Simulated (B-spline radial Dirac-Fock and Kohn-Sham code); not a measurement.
# Auger decay of the N5 hole in Md⁵⁺

System: the Md⁵⁺ ion, [Rn] 5f10.

Level of theory: one-electron (LDA, Dirac) transition rates at Dirac-Fock energies; a radial atomic solver. Kinetic energies are configuration averages from the vacuum level; the two-hole energies are estimated from single-hole states.

```tsv
transition	kinetic energy (eV)	width (meV)	share (%)
N5-N7O3	47.57	860	14.2
N5-N6O5	174.5	775	12.8
N5-N7O4	177.4	882	14.6
N5-N7O5	193.7	1520	25.2
N5-N7P1	285.4	195	3.2
N5-N7P2	316.5	179	3.0
N5-N7P3	338.1	143	2.4
N5-O3O5	511.1	121	2.0
N5-O4O5	638.4	125	2.1
N5-O5O5	654.4	139	2.3
```

Coster-Kronig rates are the weakest part of this model and often come out 1.5 to 2.5 times too large. The listed channels hold 82 % of the non-radiative rate. Summed by principal shells, of 6.04 eV in all: NNO 73.3 %, NOO 16.1 %, NNP 9.3 %, NOP 1.3 %.

Values without a named source are computed, but for edge energies of neutral atoms, which are taken from tables.
